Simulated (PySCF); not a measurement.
cyclopentadiene (C$_{5}$H$_{6}$), singlet, geometry from GFN2-xTB. Base run: BLYP/STO-3G run with PySCF.

Here is a job for PySCF.
```python
from pyscf import gto, scf, dft

mol = gto.M(
    atom='''
C    -0.955990    0.740467   -0.180421
C     0.319283    1.146548   -0.139709
C     1.207952   -0.029505    0.097978
C     0.236621   -1.160126    0.184798
C    -1.007342   -0.692511    0.021173
H    -1.824880    1.354959   -0.336010
H     0.692112    2.147815   -0.254419
H     1.788391    0.078958    1.016814
H     1.922853   -0.169607   -0.715792
H     0.537096   -2.177839    0.354121
H    -1.918717   -1.263520    0.032363
''',
    basis='sto-3g',
    charge=0,
    spin=0,
    verbose=4,
    symmetry=True,
)

mf = dft.RKS(mol)
mf.xc = 'blyp'
mf.kernel()
mf.analyze()
```

Variants of this job, named by their change:

| change | ΔE vs base (eV) | point group used | SCF cycles | outcome |
|---|---|---|---|---|
| base | 0.00 | Cs | 8 | converged |
| symmetry = off | 0.00 | C1 | 8 | converged |
| irrep_nelec = A':32 A":4 | - | - | 50 | not converged |
| irrep_nelec = A':28 A":8 | - | - | 50 | not converged |
